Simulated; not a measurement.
Values are calculated unless marked as measured or tabulated.
Species: the astatine ion At51+. Configuration: [Ar] 3d10 4s2 4p4 (the NIST ground configuration).

Code: a radial shooting solver on a logarithmic mesh with Libxc functionals. Model: non-relativistic Kohn-Sham, TPSS, spin-polarised, spherical densities, point nucleus; open shells are filled with parallel spins first (spin-orbit coupling, left out, can overturn this in heavy ions); meta-GGA in the generalised Kohn-Sham scheme; relativity is left out, which matters for an element this heavy.

Energy parts (hartree):
total: -19344.5757
kinetic: 19342.6764
electron-nucleus: -42070.9069
Hartree: 3659.4011
exchange-correlation: -275.7464

Orbitals (lengths in bohr, moments of r in powers of bohr; r(max) is where P^2 peaks; r(90%) holds 90 % of the orbital's charge):
orbital  occ.  eigenvalue (hartree)  r(90%)   r(max)
1s up       1             -3231.337  0.0316  0.01182
1s down     1             -3231.251  0.0316  0.01182
2s up       1             -631.5296   0.114  0.06401
2s down     1             -631.4966   0.114  0.06401
2p up       3             -612.7790   0.102  0.04961
2p down     3             -612.7107   0.102  0.04961
3s up       1             -223.5228   0.266   0.1723
3s down     1             -223.4694   0.266   0.1723
3p up       3             -214.8376   0.258   0.1616
3p down     3             -214.7622   0.258   0.1616
3d up       5             -199.0240   0.232   0.1263
3d down     5             -198.9443   0.232   0.1263
4s up       1             -110.5855   0.500   0.3542
4s down     1             -110.1497   0.501   0.3543
4p up       3             -106.6670   0.498   0.3486
4p down     1             -106.2423   0.499   0.3487

The highest occupied level is 4p down at -2891.0 eV. Summed over all electrons, <r^2> = 1.436 bohr^2, which gives a Langevin (diamagnetic) susceptibility term of -1.14 x 10^-6 cm^3/mol. Virial ratio -V/T = 2.00010. The spin density at the nucleus is 2.635 e/bohr^3 (1s -2.695, 2s 1.272, 3s 2.504, 4s 1.554). The density falls to 0.001 e/bohr^3 at r = 0.89 bohr. Spin moment in Bohr magnetons: 2.

Run time: the calculation behind this took 0.13 s of wall time on one thread (processor not recorded).
